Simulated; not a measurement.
Reactions of `Cc1cccc(C)n1`.

Program: an electronic-structure code. Geometries: PBE0-D4/def2-TZVP. ΔE: electronic, gas phase. CBS: MP2 limit from def2 TZ/QZ plus the TZ coupled-cluster correction, frozen cores. This one scheme is used for every species, atoms too. For atomizations the MP2-based limit and the directly extrapolated one differ by several kJ/mol either way, and by 10 to 25 for some Ge, Se and Sn compounds, so smaller differences from it don't rank the levels. DFT in def2-TZVPP. Open shells (•) are unrestricted, without spin–orbit coupling. Spin–orbit coupling would lower the free atoms: a little for C. Elements past krypton have def2 core potentials. For Se, Sn outer-core shells are correlated without core-valence functions, so the limit isn't a true one: a few kJ/mol of doubt a bond, and 10 to 20 or more in all where bonds break to atoms. Scalar relativity is left out up to krypton. One conformer a species, not always the lowest.

```
                                                                                reaction  CCSD(T)/CBS(def2) (kJ/mol)
                              `Cc1cccc(C)n1` + `CB(F)[SeH]` → `C[Se]B(C)F` + `Cc1ccccn1`                           ?
                                                       `Cc1cccc(C)n1` → 7 C• + 9 H• + N•                        7659
                          `Cc1cccc(C)n1` + `C[NH][AlH2]` → `C[N](C)[AlH2]` + `Cc1ccccn1`                          43
                                           `Cc1cccc(C)n1` + `NBO` → `CNBO` + `Cc1ccccn1`                           ?
                                                 `Cc1cccc(C)n1` + H₂ → `Cc1ccccn1` + CH₄                         -53
`Cc1cccc(C)n1` + `[CH3][SnH]([CH3])[CH3]` → `[CH3][Sn]([CH3])([CH3])[CH3]` + `Cc1ccccn1`                         -17
                                        `Cc1cccc(C)n1` → `[CH2]` (triplet) + `Cc1ccccn1`                         450
```

(1) Fill in the missing values. (Estimate.)

Largest T1 diagnostic: 0.012, for `C[N](C)[AlH2]`.

## Answers

(1) The program gave: `Cc1cccc(C)n1` + `CB(F)[SeH]` → `C[Se]B(C)F` + `Cc1ccccn1`: +19.3 kJ/mol; `Cc1cccc(C)n1` + `NBO` → `CNBO` + `Cc1ccccn1`: +50.4 kJ/mol.

Wall-clock times of runs on species here (2 to 17 atoms): PBE0-D4/def2-TZVPP single point (13 runs), 0.05 to 6 s each on 2 to 4 threads, plus one NVIDIA H100 GPU for 3 of the runs; PBE0-D4/def2-TZVP relaxation (13 runs), 0.15 s to 3.8 min each on 2 to 4 threads, plus one NVIDIA H100 GPU for 3 of the runs; CCSD(T)/def2-TZVPP single point (13 runs), 0.1 s to 8.1 min each on 2 to 4 threads, plus one NVIDIA H100 GPU for 4 of the runs; PBE0-D4/def2-TZVP vibrational analysis (11 runs), 0.15 s to 5.4 min each on 2 to 4 threads, plus one NVIDIA H100 GPU for one of the runs. They ran on AMD EPYC 7R13 or AMD EPYC 9B45 (where recorded). Some hosts and some GPUs were shared, and the program was a development build.
